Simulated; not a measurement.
Values are calculated unless marked as measured or tabulated.
Species: U4+. Configuration: [Xe] 4f14 5d10 5f3 6s1 6p6 (not the ground configuration). Code: a radial shooting solver on a logarithmic mesh with Libxc functionals. Model: scalar-relativistic Kohn-Sham, exchange-only B88, spin-polarised, spherical densities, finite nucleus; open shells are filled with parallel spins first (spin-orbit coupling, left out, can overturn this in heavy ions); Fermi nuclear charge, rms radius 5.8571 fm.

Radial electron density D(r) = 4 pi r^2 rho(r):

```
   r/bohr * D(r) (the largest magnitude, 180, reaches the edge; | marks zero)
 0.001749 |            *
 0.002036 |               *
 0.002352 |                  *
 0.002716 |                    *
 0.003162 |                        *
 0.003651 |                           *
 0.004217 |                              *
 0.004909 |                                 *
  0.00567 |                                    *
 0.006548 |                                      *
 0.007562 |                                       *
 0.008803 |                                       *
  0.01017 |                                       *
  0.01174 |                                      *
  0.01367 |                                    *
  0.01579 |                                   *
  0.01823 |                                   *
  0.02122 |                                    *
  0.02451 |                                        *
  0.02831 |                                            *
  0.03269 |                                                 *
  0.03806 |                                                     *
  0.04395 |                                                      *
  0.05076 |                                                    *
  0.05909 |                                               *
  0.06825 |                                           *
  0.07882 |                                           *
  0.09176 |                                              *
    0.106 |                                                   *
   0.1224 |                                                    *
   0.1413 |                                                *
   0.1645 |                                       *
     0.19 |                                 *
   0.2195 |                                *
   0.2555 |                                   *
    0.295 |                                     *
   0.3407 |                                  *
   0.3967 |                         *
   0.4581 |                 *
   0.5291 |             *
    0.611 |           *
   0.7113 |          *
   0.8215 |         *
   0.9487 |      *
    1.104 |    *
    1.276 |   *
    1.473 |  *
    1.715 | *
    1.981 | *
    2.287 |*
    2.642 *
    3.075 *
    3.552 *
    4.102 *
    4.775 *
    5.514 *
```

D(r) has 4 maxima, at r = 0.00859, 0.0422, 0.119, 0.293 bohr, and minima at 0.0172, 0.0745, 0.209 bohr, inside which lie 1.83, 10.81, 30.15 electrons.

The run behind this took 0.33 s of wall time on one thread (processor not recorded).
